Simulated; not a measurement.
Consider the substitution at a C–Ge bond: `C[CH]([SiH3])[GeH3]` + `BO` → `BOC(C)[SiH3]` + GeH₄.

Computed with an electronic-structure code on PBE0-D4/def2-TZVP structures; ΔE is electronic, products minus reactants. CBS: MP2 limit from def2 TZ/QZ plus the TZ coupled-cluster correction, frozen cores. This one scheme is used for every species. DFT in def2-TZVPP. B3LYP here is the variant with VWN-RPA as its local correlation; programs differ in this. For Ge outer-core shells are correlated without core-valence functions, which leaves a few kJ/mol of doubt a bond. Scalar relativity is left out up to krypton. Each species was taken in one conformer, which may not be the lowest.

CCSD(T)/CBS gives +79.7 kJ/mol.

(1) Another level gave +70.9 kJ/mol. Which?
A. CCSD/def2-TZVPP
B. B3LYP/def2-TZVPP
C. PBE/def2-TZVPP
D. ωB97M-V/def2-TZVPP

Largest T1 diagnostic among the species: 0.014.

Answers

(1) D. ωB97M-V 70.9, PBE 65.4, CCSD/def2-TZVPP 75.2, B3LYP 59.8 kJ/mol.

From PBE to PBE0 (25 % exact exchange), in def2-TZVPP and without D4, ΔE moves by +4.9 kJ/mol. The D4 term adds +4.5 kJ/mol with B3LYP and +2.3 kJ/mol with PBE0; it sums over pairs of atoms, weighted by their polarisabilities, and B3LYP, whose exchange is more repulsive, gets the larger term.

CCSD(T)/CBS has its own doubt, a few kJ/mol and more with outer-core shells, so smaller differences from it don't rank the levels.

Wall times of runs on species here (5 to 14 atoms): PBE0-D4/def2-TZVPP single point (4 runs), 0.65 to 4.9 s each on 2 to 4 threads, plus one NVIDIA H100 GPU for one of the runs; PBE0-D4/def2-TZVP relaxation (4 runs), 2.5 to 44 s each on 2 to 4 threads, plus one NVIDIA H100 GPU for one of the runs. They ran on AMD EPYC 7R13 or Arm Neoverse V2 (where recorded). Some hosts and some GPUs were shared, so the times are rough. The program was a development build.
